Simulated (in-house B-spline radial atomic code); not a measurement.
Inner levels of seaborgium as electrons are removed. A shift is the extra binding of the orbital against the neutral atom ([Rn] 5f14 6d4 7s2). The density at the nucleus is averaged over the nuclear charge. Computed with a B-spline radial code for spherical atoms: Dirac-Hartree-Fock, average of the configuration, finite nuclei.

For ions that NIST doesn't list, the configuration is carried over from the isoelectronic series.

```
  ion           configuration  shift of 2s1/2 (eV)  shift of 1s1/2 (eV)  shift of 2p1/2 (eV)  radius of 2s1/2 (bohr)  radius of 1s1/2 (bohr)  radius of 2p1/2 (bohr)  Σ<r²> (bohr²)  change of density at nucleus (bohr⁻³)
Sg37+           [Xe] 4f14 5d1              1236.87              1237.72              1237.49                0.044684                0.010878                0.035284         5.7878                                 2442.9
Sg38+               [Xe] 4f14              1292.81              1293.96               1293.6                0.044683                0.010878                0.035283         5.3969                                 3747.7
Sg39+  [Kr] 4d10 4f14 5s2 5p5              1353.02              1357.76              1354.37                0.044681                0.010877                0.035282         5.0619                                 3531.6
Sg40+  [Kr] 4d10 4f14 5s2 5p4              1413.89              1422.32              1415.82                0.044679                0.010877                 0.03528         4.7332                                 3299.7
Sg41+  [Kr] 4d10 4f14 5s2 5p3               1475.4              1487.63              1477.94                0.044677                0.010877                0.035278         4.4106                                 3050.9
Sg42+  [Kr] 4d10 4f14 5s2 5p2              1537.57              1553.69              1540.72                0.044675                0.010877                0.035277         4.0941                                 2784.8
Sg43+  [Kr] 4d10 4f14 5s2 5p1              1600.38              1620.49              1604.18                0.044673                0.010877                0.035275         3.7833                                 2501.5
Sg44+      [Kr] 4d10 4f14 5s2              1663.85              1688.05              1668.29                 0.04467                0.010877                0.035273         3.4781                                 2200.1
Sg45+      [Kr] 4d10 4f14 5s1              1730.64              1759.77              1736.68                 0.04467                0.010877                0.035271         3.2205                               -29358.3
Sg46+          [Kr] 4d10 4f14              1798.06              1832.23              1805.72                0.044669                0.010877                0.035269          2.967                               -61650.4
Sg47+          [Kr] 4d10 4f13              1895.43               1927.9              1902.67                 0.04467                0.010877                 0.03527         2.8554                               -59938.1
Sg48+          [Kr] 4d10 4f12              1994.27              2025.01              2001.07                0.044671                0.010877                0.035271          2.747                                 -58172
Sg49+          [Kr] 4d10 4f11              2094.59              2123.55              2100.94                0.044672                0.010877                0.035272         2.6418                               -56352.4
```

Timing: 14 timed runs behind this needed 0.6 to 2.9 s of wall time each (median 1 s), on one thread (processor not recorded).
